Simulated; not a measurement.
At-, 86 electrons, occupied as [Rn].

Calculated with a radial shooting solver on a logarithmic mesh with Libxc functionals: scalar-relativistic Kohn-Sham, r2SCAN, spin-unpolarised, spherical densities, finite nucleus; meta-GGA in the generalised Kohn-Sham scheme; Fermi nuclear charge, rms radius 5.5391 fm; Watson sphere of charge +0.92 and radius 3.49 bohr.

Energy parts (eV; the electron-nucleus part includes the sphere):
part                       energy
total                  -622743.29
kinetic                 710300.91
electron-nucleus      -1559842.08
Hartree                 238008.67
exchange-correlation    -11210.80

Orbitals (lengths in bohr, moments of r in powers of bohr; r(90%) holds 90 % of the orbital's charge):
1s: occ. 2; eigenvalue (eV) -95970.06; r(90%) 0.0281; <1/r> 107.2; <r> 0.01529
2s: occ. 2; eigenvalue (eV) -17429.58; r(90%) 0.100; <1/r> 25.23; <r> 0.06430
2p: occ. 6; eigenvalue (eV) -14825.34; r(90%) 0.0961; <1/r> 21.86; <r> 0.05883
3s: occ. 2; eigenvalue (eV) -4264.057; r(90%) 0.243; <1/r> 9.353; <r> 0.1658
3p: occ. 6; eigenvalue (eV) -3522.195; r(90%) 0.252; <1/r> 8.381; <r> 0.1684
3d: occ. 10; eigenvalue (eV) -2797.450; r(90%) 0.237; <1/r> 7.832; <r> 0.1529
4s: occ. 2; eigenvalue (eV) -1010.509; r(90%) 0.520; <1/r> 4.038; <r> 0.3632
4p: occ. 6; eigenvalue (eV) -766.5681; r(90%) 0.561; <1/r> 3.615; <r> 0.3880
4d: occ. 10; eigenvalue (eV) -493.2186; r(90%) 0.603; <1/r> 3.256; <r> 0.4062
4f: occ. 14; eigenvalue (eV) -194.7326; r(90%) 0.657; <1/r> 2.881; <r> 0.4179
5s: occ. 2; eigenvalue (eV) -187.9686; r(90%) 1.12; <1/r> 1.733; <r> 0.7911
5p: occ. 6; eigenvalue (eV) -117.7437; r(90%) 1.29; <1/r> 1.494; <r> 0.8962
5d: occ. 10; eigenvalue (eV) -38.8174; r(90%) 1.67; <1/r> 1.169; <r> 1.124
6s: occ. 2; eigenvalue (eV) -18.6324; r(90%) 2.93; <1/r> 0.6467; <r> 2.003
6p: occ. 6; eigenvalue (eV) -6.1969; r(90%) 4.10; <1/r> 0.4672; <r> 2.723

The highest occupied level is 6p at -6.197 eV. The density falls to 0.001 e/bohr^3 at r = 4.88 bohr. The electron density at the nucleus is 3.805e+06 e/bohr^3 (large components only).

Run on one thread of a shared host, so times are rough (AMD EPYC 7R43 64-Core Processor): 0.12 s of CPU time, 0.12 s wall, 10 iterations on 2440 mesh points.
